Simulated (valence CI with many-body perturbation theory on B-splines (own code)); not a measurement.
**Fl92+: magnetic and hyperfine properties of the levels**

Computed by configuration interaction combined with many-body perturbation theory (CI+MBPT): four valence electrons over a frozen Dirac-Fock core [Ar], radial functions for each j: 7 s, 7 p, 8 d, 6 f, 4 g, 1 h, with the one-electron correlation potential Σ1, the two-electron term Σ2, the three-electron term Σ3, Breit, model QED; selected CI, second order for the rest, scaled by the run's own slope (own B-spline code, finite nucleus).

The last digits are not significant, and no measured levels were compared; by estimate large intervals hold to a few tenths of a per cent, small ones and those within an open d or f shell to about a per cent. Excitations out of the core, of the other parity, are not computed and may begin above about 437 eV (a cautious bound); beyond it only levels of the ground parity were kept, without lifetimes. Only levels of the ground parity were solved; by the run's estimate the other parity begins above the list, which can be wrong where configurations are misplaced. The start configuration was taken from a lighter ion of the sequence.

A/g_I is the dipole constant over the nuclear g factor μ/I (μ in nuclear magnetons, uniformly magnetised nucleus), B/Q the quadrupole constant per barn. Both hold the static response of the core; the bare values leave it out. Large factors of s and p1/2 electrons are usually good to 5 to 10 %; those of open d and f shells near neutrality can be off by tens of per cent, and small factors of p3/2, d and f electrons come from cancelling terms and can be off by a factor of two or in sign, in half-filled shells by more. B is blank for J = 1/2, where it vanishes, and for nearly pure S terms. Energies count from the lowest level. Levels with J = 0 are left out.

Levels are named by their leading jj configuration (3d3/2^4 stands for four electrons in 3d with j = 3/2), which in mixed levels can hold well under half, so a name can repeat and another be missing.

```tsv
Level	E (Ry)	g	A/g_I (MHz)	A/g_I bare	B/Q (MHz/b)	B/Q bare
(3d3/2^3 3d5/2) J=1	39.082	1.472	-79200	-71000	72900	71500
(3d3/2^3 3d5/2) J=4	40.207	1.022	307000	311000	-28000	-32400
(3d3/2^3 3d5/2) J=2	41.069	1.138	206000	212000	398000	397000
(3d3/2^3 3d5/2) J=3	41.405	1.057	278000	282000	308000	305000
```

Timing: the run behind this needed 15 s of wall time on one thread of Intel Xeon at 2.3 GHz. The host was shared with other jobs.
